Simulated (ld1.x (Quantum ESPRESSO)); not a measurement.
plutonium (Pu) ultrasoft: all-electron and pseudo phase curves

ld1.x (Quantum ESPRESSO) 7.5 input, shortened:

```
&input
   title='Pu', zed=94., rel=2, dft='PBE', iswitch=3,
   config='[Rn] 5f6 6d0 7s0 7p0', rel_dist='average'
 /
 &inputp
   pseudotype=3, tm=.true., lloc=-1, rcloc=3.75,
   nlcc=.true.,
   which_augfun='PSQ', rmatch_augfun=1.10
 /
8
6S  1  0   2.00   0.00  2.25  2.50  0.0
7S  2  0   0.00   0.00  2.25  2.50  0.0
6P  2  1   6.00   0.00  2.25  2.85  0.0
7P  3  1   0.00   0.00  2.25  2.85  0.0
6D  3  2   0.00   0.00  3.10  4.15  0.0
6D  3  2   0.00   2.05  3.10  4.15  0.0
5F  4  3   6.00   0.00  1.15  1.55  0.0
5F  4  3   0.00  -0.80  1.15  1.55  0.0
 &test
   configts(1)='5f6 6s2 6p6 6d0 7s0 7p0'
 /
```

Open shells are filled in proportion to 2j + 1 (rel_dist='average').

The phase is arctan(r·u′/u) with u = r·R(r), unwrapped; energies in Ry, scanned from -7 to 5 Ry. A pole is an energy at which the radial function vanishes at the test radius. The pseudo phase is shifted by a multiple of π to meet the all-electron one at the reference energy, and phase errors are pseudo minus all-electron; the curves can meet again beyond the range given. Levels narrower than the energy grid can be missing from the lists of poles. n/a: not evaluated, since a narrow level or a reset projector energy made the automatic matching unsafe.

```tsv
channel	radius (bohr)	reference energy (Ry)	poles, all-electron	poles, pseudo	unbroken range about the reference energy with phases within 0.05 rad	phase error 1 Ry above the reference energy (rad)
s	4.48	-1.07	-0.71, 2.26	-0.70, 2.63	below 0.3	+0.011
p1/2	4.48	-0.79	-3.16, -0.18, 2.94	-3.16, -0.17, 3.44	below 0.8	+0.006
p3/2	4.48	-0.69	-2.44, 0.18, 3.52	-2.44, 0.19, 4.01	below 1.3	+0.003
d3/2	4.48	-1.00	-0.87, 1.34, 4.94	-0.87, 1.36	below -0.2	+0.142
d5/2	4.48	-0.95	-0.80, 1.44	-0.80, 1.46	below -0.1	+0.112
f5/2	4.48	-1.15	0.74, 3.44	0.78, 4.27	n/a	n/a
f7/2	4.48	-1.07	-1.06, 0.76, 3.48	-1.06, 0.81, 4.32	below 1.4	+0.018
```

Phases in the p3/2 channel:

```
E (Ry)  all-electron  pseudo
 -7.00         1.480   1.480
 -6.74         1.478   1.478
 -6.48         1.475   1.475
 -6.22         1.473   1.473
 -5.96         1.470   1.470
 -5.70         1.468   1.468
 -5.44         1.465   1.465
 -5.18         1.461   1.461
 -4.92         1.458   1.458
 -4.66         1.454   1.454
 -4.40         1.449   1.449
 -4.14         1.444   1.444
 -3.88         1.438   1.438
 -3.62         1.431   1.432
 -3.36         1.423   1.423
 -3.10         1.413   1.413
 -2.84         1.400   1.400
 -2.58         1.369   1.369
 -2.32        -1.739  -1.739
 -2.06        -1.776  -1.776
 -1.80        -1.810  -1.810
 -1.54        -1.860  -1.860
 -1.28        -1.948  -1.948
 -1.02        -2.161  -2.161
 -0.76        -3.028  -3.028
 -0.50        -4.247  -4.247
 -0.24        -4.551  -4.550
  0.02        -4.668  -4.666
  0.28        -4.737  -4.734
  0.54        -4.793  -4.788
  0.80        -4.852  -4.843
  1.06        -4.934  -4.913
  1.32        -5.100  -5.036
  1.58        -5.688  -5.360
  1.84        -7.135  -6.566
  2.10        -7.553  -7.393
  2.36        -7.684  -7.609
  2.62        -7.750  -7.700
  2.88        -7.791  -7.752
  3.14        -7.820  -7.786
  3.40        -7.844  -7.811
  3.66        -7.865  -7.831
  3.92        -7.886  -7.849
  4.18        -7.907  -7.864
  4.44        -7.932  -7.879
  4.70        -7.965  -7.894
  4.96        -8.013  -7.910
```

The run behind this took 4.2 s of wall time on one thread (processor not recorded).
